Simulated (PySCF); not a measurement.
## Cost of response and excited-state runs on `InChI=1S/C5H8BF/c6-5-2-1-3(7)4(2)5/h2-5H,1,6H2/t2-,3-,4-,5+/m0/s1`

Mapped SMILES: `[BH2:1][C@@H:2]1[C@H:3]2[CH2:4][C@H:5]([F:6])[C@@H:7]12`. Each H is labelled by its parent atom. Ha(C4) is cis to C2 on the ring; Hb(C4) is trans to C2 on the ring.

PySCF with density fitting, on 1 thread of an Arm Neoverse V1, shared host. Command: `OMP_NUM_THREADS=1 python excited_run.py task.json out`

**Question.** How long does this run take, and how much memory?
- circular dichroism and optical rotation, CAM-B3LYP/def2-SVPD; 8 states; writes grids

**Answer.** 
| run | level | basis functions | wall time | peak memory (GiB) |
| --- | --- | --- | --- | --- |
| circular dichroism and optical rotation | CAM-B3LYP/def2-SVPD | 207 | 74 s | 0.92 |

Times from a shared host are rough.
